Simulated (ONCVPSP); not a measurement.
# Pseudopotential generation for strontium: ONCV, PBEsol, fully relativistic.

ONCVPSP 4.0.1 was run on this input:

```
# ATOM AND REFERENCE CONFIGURATION
# atsym  z   nc   nv     iexc    psfile
  Sr 38.00    8    1  -116133      upf
#
#   n    l    f
    1    0    2.00
    2    0    2.00
    2    1    6.00
    3    0    2.00
    3    1    6.00
    3    2   10.00
    4    0    2.00
    4    1    6.00
    5    0    2.00
#
# PSEUDOPOTENTIAL AND OPTIMIZATION
# lmax
    2
#
#   l,   rc,      ep,       ncon, nbas, qcut
    0    2.80    0.00    4    8    2.60
    1    2.75    0.42    4    8    2.90
    2    2.50    0.03    4    9    3.80
#
# LOCAL POTENTIAL
# lloc, lpopt,  rc(5),   dvloc0
    4    5    1.80    0.00
#
# VANDERBILT-KLEINMAN-BYLANDER PROJECTORs
# l, nproj, debl
    0    2    2.50
    1    2    0.40
    2    2    1.60
#
# MODEL CORE CHARGE
# icmod, fcfact, rcfact
    1    0.75    0.00
#
# LOG DERIVATIVE ANALYSIS
# epsh1, epsh2, depsh
   -2.00    5.00    0.02
#
# OUTPUT GRID
# rlmax, drl
    6.00    0.01
#
# TEST CONFIGURATIONS
# ncnf
    4
# nvcnf
#   n    l    f
    1
    5    0    1.00
#
    1
    5    0    1.50
#
    2
    5    0    1.00
    5    1    1.00
#
    2
    5    0    0.00
    5    1    1.00
#
```

Command:

```bash
oncvpspr.x < Sr.dat > Sr.out
```

Resulting log (shortened: citation, most of the input echo, consistency checks and plot data are left out):

```
ONCVPSP  (Optimized Norm-Conservinng Vanderbilt PSeudopotential)
relativistic version 4.0.1

#   n    l    f        energy (Ha)
    1    0    2.00    -5.8504540D+02
    2    0    2.00    -7.9210058D+01
    2    1    6.00    -6.9589140D+01    -7.2100368D+01
    3    0    2.00    -1.2242080D+01
    3    1    6.00    -9.2758755D+00    -9.6611603D+00
    3    2   10.00    -4.6747544D+00    -4.7420138D+00
    4    0    2.00    -1.5015008D+00
    4    1    6.00    -8.2413338D-01    -8.6700985D-01
    5    0    2.00    -1.2994070D-01

Reference configufation results
  iterations    20
  all-electron total energy (Ha)   -3.17787921D+03

Begin loop to  construct optimized pseudo wave functions
and semi-local pseudopoentials for all angular momenta

   Wellstate for l =  0  n =  7 kap= -1
     eigenvalue =   2.3701
     asymptotic potential =   2.8701
     half-point radius =  4.4220

Calculating optimized projector #   1

 for l=   0

    Fraction of norm inside rc  0.140419
    Optimizing pswf for qcut=   2.60 a_B^-1,  ecut=   3.38 Ha

optimize: ERROR ps0norm > uunorm, code will stop
```

The run stopped because the continuity conditions at rc already need more norm inside rc than the all-electron wave has, so norm conservation cannot be met.

The run took about 0.41 s on one core of a shared server CPU.
